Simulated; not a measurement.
Values are calculated unless marked as measured or tabulated.
Neutral plutonium, configuration [Rn] 5f6 7s2 (the NIST ground configuration).

Level of theory: scalar-relativistic Kohn-Sham, LDA (Slater exchange, Perdew-Wang correlation), spin-unpolarised, spherical densities, finite nucleus; Fermi nuclear charge, rms radius 5.8948 fm (a radial shooting solver on a logarithmic mesh with Libxc functionals).

Energy parts (eV):
part                       energy
total                  -803678.72
kinetic                 952096.45
electron-nucleus      -2041387.69
Hartree                 298570.54
exchange-correlation    -12958.02

Orbitals (lengths in bohr, moments of r in powers of bohr):
1s: occ. 2; eigenvalue (eV) -122085.1; <r> 0.01323
2s: occ. 2; eigenvalue (eV) -23018.90; <r> 0.05553
2p: occ. 6; eigenvalue (eV) -19001.26; <r> 0.05201
3s: occ. 2; eigenvalue (eV) -5851.294; <r> 0.1433
3p: occ. 6; eigenvalue (eV) -4741.315; <r> 0.1479
3d: occ. 10; eigenvalue (eV) -3804.840; <r> 0.1347
4s: occ. 2; eigenvalue (eV) -1507.545; <r> 0.3096
4p: occ. 6; eigenvalue (eV) -1144.986; <r> 0.3343
4d: occ. 10; eigenvalue (eV) -789.7183; <r> 0.3464
4f: occ. 14; eigenvalue (eV) -416.9048; <r> 0.3405
5s: occ. 2; eigenvalue (eV) -336.8360; <r> 0.6391
5p: occ. 6; eigenvalue (eV) -223.0208; <r> 0.7207
5d: occ. 10; eigenvalue (eV) -106.0382; <r> 0.8433
6s: occ. 2; eigenvalue (eV) -49.1303; <r> 1.416
6p: occ. 6; eigenvalue (eV) -22.5539; <r> 1.779
7s: occ. 2; eigenvalue (eV) -4.0302; <r> 4.082
5f: occ. 6; eigenvalue (eV) -2.1432; <r> 1.442

The highest occupied level is 5f at -2.143 eV. The electron density at the nucleus is 7.99e+06 e/bohr^3 (large components only). The density falls to 0.001 e/bohr^3 at r = 5.21 bohr. Summed over all electrons, <r^2> = 97.28 bohr^2, which gives a Langevin (diamagnetic) susceptibility term of -77 x 10^-6 cm^3/mol.

Cost: the calculation behind this took 1.3 s (wall time) on one thread (processor not recorded).
